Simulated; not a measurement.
Results of a calculation; reference values are marked as such.
The rutherfordium ion Rf+, 103 electrons, occupied as [Rn] 5f14 6d1 7s2.

Level of theory: scalar-relativistic Kohn-Sham, PBEsol, spin-polarised, spherical densities, finite nucleus; open shells are filled with parallel spins first (spin-orbit coupling, left out, can overturn this in heavy ions); Fermi nuclear charge, rms radius 5.95 fm (estimated from 0.836 A^(1/3) + 0.57 fm) (a radial shooting solver on a logarithmic mesh with Libxc functionals).

Energy parts (eV):
| part | energy |
|---|---|
| total | -1046331.37 |
| kinetic | 1308450.74 |
| electron-nucleus | -2719848.69 |
| Hartree | 380950.84 |
| exchange-correlation | -15884.26 |

Orbitals (lengths in bohr, moments of r in powers of bohr; <r^-3> diverges for s and p1/2):
orbital	occ.	eigenvalue (eV)	<r^-3>	<1/r>	<r^2>
1s up	1	-157604.9	-	156.2	0.0001812
1s down	1	-157604.9	-	156.2	0.0001812
2s up	1	-30978.24	-	36.91	0.002661
2s down	1	-30978.22	-	36.91	0.002661
2p up	3	-24417.33	81630	28.35	0.002577
2p down	3	-24417.31	81630	28.35	0.002577
3s up	1	-8123.910	-	13.39	0.01714
3s down	1	-8123.907	-	13.39	0.01714
3p up	3	-6350.877	20800	11.04	0.01950
3p down	3	-6350.874	20800	11.04	0.01950
3d up	5	-5097.558	2028	10.07	0.01646
3d down	5	-5097.550	2028	10.07	0.01646
4s up	1	-2219.473	-	5.874	0.07721
4s down	1	-2219.462	-	5.874	0.07721
4p up	3	-1643.519	5828	4.962	0.09391
4p down	3	-1643.509	5828	4.962	0.09391
4d up	5	-1165.932	529.7	4.466	0.1013
4d down	5	-1165.921	529.7	4.466	0.1013
4f up	7	-695.4945	123.3	4.123	0.09407
4f down	7	-695.4843	123.3	4.123	0.09407
5s up	1	-532.0550	-	2.746	0.3083
5s down	1	-532.0313	-	2.746	0.3083
5p up	3	-344.7667	1560	2.304	0.4037
5p down	3	-344.7484	1560	2.304	0.4037
5d up	5	-177.8327	120.6	1.943	0.5376
5d down	5	-177.8147	120.6	1.943	0.5374
5f up	7	-25.9667	16.34	1.406	1.068
5f down	7	-25.8643	16.41	1.409	1.060
6s up	1	-85.7600	-	1.172	1.455
6s down	1	-85.5824	-	1.174	1.450
6p up	3	-41.9877	241.1	0.8903	2.385
6p down	3	-41.5990	243.5	0.8937	2.369
6d up	1	-9.7288	7.319	0.5249	6.937
6d down	0	-9.1231	7.319	0.5230	7.086
7s up	1	-12.7823	-	0.4165	10.11
7s down	1	-12.2043	-	0.4119	10.35

The highest occupied level is 6d up at -9.729 eV. The electron density at the nucleus is 1.948e+07 e/bohr^3 (large components only).

Cost: the calculation behind this needed 0.38 s (wall time) on one thread (processor not recorded).
